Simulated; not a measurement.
The numbers below are computed, except where a source is named.
Ionisation of the neptunium ion Np85+, [He] 2s2 2p4, to [He] 2s2 2p3 as the strength of local exchange is varied. Level of theory: scalar-relativistic Kohn-Sham, Slater X-alpha exchange (alpha = 2/3 is LDA exchange), no correlation, spin-polarised, spherical densities, finite nucleus; open shells are filled with parallel spins first (spin-orbit coupling, left out, can overturn this in heavy ions); Fermi nuclear charge, rms radius 5.7436 fm (a radial shooting solver on a logarithmic mesh with Libxc functionals).

alpha  E(Np85+) (hartree)  exchange (hartree)  IE (eV)  -e of the level emptied (eV)  <r> of it (bohr)
0.648         -16538.2476           -135.9354    27793                    27595 (2p)           0.05128
0.667         -16542.2899           -139.9459    27802                    27605 (2p)           0.05127
0.733         -16556.3374           -153.8882    27836                    27642 (2p)           0.05124
0.74          -16557.8278           -155.3679    27840                    27646 (2p)           0.05124
0.849         -16581.0481           -178.4342    27896                    27707 (2p)           0.05118
0.899         -16591.7076           -189.0306    27922                    27735 (2p)           0.05115
0.9           -16591.9209           -189.2427    27922                    27735 (2p)           0.05115
0.936         -16599.5989           -196.8783    27941                    27756 (2p)           0.05113

NIST Atomic Spectra Database: 26770 +/- 220 eV (theoretical). The central value is not met in this range of alpha. Open shells are spherical and high-spin; term and fine-structure splittings are not resolved. Spin-orbit splitting is averaged out at the scalar-relativistic level.

Cost: 16 timed runs behind this took 0.08 to 0.09 s of wall time each (median 0.08 s), on one thread (processor not recorded).
